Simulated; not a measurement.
Consider the cleavage of the Si–Si bond: `CO[Si](N)([SiH3])Cl` + `C[NH][AlH][OH]` → `C[NH][AlH][O][SiH3]` + `CO[SiH](N)Cl`.

Gas-phase electronic energies from the program, PBE0-D4/def2-TZVP geometries. CCSD(T)/CBS adds triple-zeta CCSD(T) − MP2 to the extrapolated MP2 energy (def2 sets, frozen cores). Functionals use def2-TZVPP. Each species was taken in one conformer, which may not be the lowest.

Is it downhill or uphill in electronic energy at CCSD(T)/CBS, and by how much? (Best estimate.)

The program gave: Downhill: ΔE = -114.8 kJ/mol.

What do these levels give: PBE-D4, B2PLYP, PBE, r2SCAN, CCSD/def2-TZVPP, SCS-MP2/def2-QZVPP? (Best estimate.)

The calculation gave: PBE-D4 -86.6, B2PLYP -121.3, PBE -89.8, r2SCAN -110.0, CCSD/def2-TZVPP -121.7, SCS-MP2/def2-QZVPP -128.1 kJ/mol.

Largest T1 diagnostic among the species: 0.011.

The D4 term adds +5.2 kJ/mol with B3LYP and +2.9 kJ/mol with PBE0; it sums over pairs of atoms, weighted by their polarisabilities, and B3LYP, whose exchange is more repulsive, gets the larger term. From PBE to PBE0 (25 % exact exchange), in def2-TZVPP and without D4, ΔE moves by −11.0 kJ/mol. In def2-TZVPP, CCSD(T) changes the Hartree–Fock value by +32.8 kJ/mol (the triples alone add +5.0 kJ/mol) and MP2 changes it by +27.0 kJ/mol.

B3LYP here is the variant with VWN-RPA as its local correlation; programs differ in this.

Wall times of runs on species here (10 to 14 atoms): PBE-D4/def2-TZVPP single point (4 runs), 2.1 to 3.5 s each on 2 to 4 threads, plus one NVIDIA H100 GPU for one of the runs; PBE0-D4/def2-TZVP vibrational analysis (2 runs), 2.1 to 2.7 min each on 2 to 4 threads. They ran on various AMD EPYC and Arm Neoverse processors. The hosts and some GPUs were shared, so the times are rough. The program was a development build.
